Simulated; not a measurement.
Gas-phase electronic energies from the program, PBE0-D4/def2-TZVP geometries. CCSD(T)/CBS is the MP2 limit (def2-TZVPP, def2-QZVPP) plus CCSD(T) − MP2 in def2-TZVPP, frozen cores. DFT in def2-TZVPP. def2 core potentials past Kr. For Sn outer-core shells are correlated without core-valence functions, which leaves a few kJ/mol of doubt a bond. Each species was taken in one conformer, which may not be the lowest.

Reaction (cleavage of the Sn–Si bond): `[CH3][SnH2][SiH2]O` + ethanol → `CC[O][SnH2][CH3]` + silanol

```tsv
species	ωB97X-V energy (Eh)
`[CH3][SnH2][SiH2]O`	-621.92498
`CCO`	-155.05506
`CC[O][SnH2][CH3]`	-409.85731
`O[SiH3]`	-367.12562
```

**Question.** Work out ΔE.

**Answer.** ΔE = (-409.85731) + (-367.12562) − (-621.92498) − (-155.05506) = -0.00289 Eh = -7.6 kJ/mol. CCSD(T)/CBS gives -8.8 kJ/mol.

Largest T1 diagnostic among the species: 0.012.

In def2-TZVPP, CCSD(T) changes the Hartree–Fock value by +9.8 kJ/mol (the triples alone add −0.3 kJ/mol) and MP2 changes it by +6.9 kJ/mol.

Wall times of runs on species here: PBE0-D4/def2-TZVP vibrational analysis (2 runs), 22 to 63 s each. They ran on 2 threads (processor not recorded). Development build of the program.
